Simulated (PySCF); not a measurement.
The aim was a calculation of F3S, charge +1, singlet, at a GFN2-xTB geometry with WB97X/def2-SVP in PySCF.

Input for PySCF:
```python
from pyscf import gto, scf, dft

mol = gto.M(
    atom='''
F     1.383452   -0.011926   -0.190439
S    -0.035473   -0.027435    0.486367
F    -0.640646    1.211416   -0.269060
F    -0.679743   -1.150717   -0.405153
''',
    basis='def2-svp',
    charge=1,
    spin=0,
    verbose=3,
)

mf = dft.RKS(mol)
mf.xc = 'wb97x'
mf.omega = 0.5669
mf.kernel()
```

What the program printed (banner, timings and long lists left out):

```
converged SCF energy = -696.854634096765
```

Problem. Find the mistake and give the fix.

Solution. Omega was given in inverse ångström, but PySCF reads inverse bohr. The run ends without an error, but with the wrong result: -696.85463 Eh against -696.85082 Eh for the correct input (-2.39 kcal/mol). Mend: drop the line or give bohr^-1.
```diff
 mf.xc = 'wb97x'
-mf.omega = 0.5669
 mf.kernel()
```
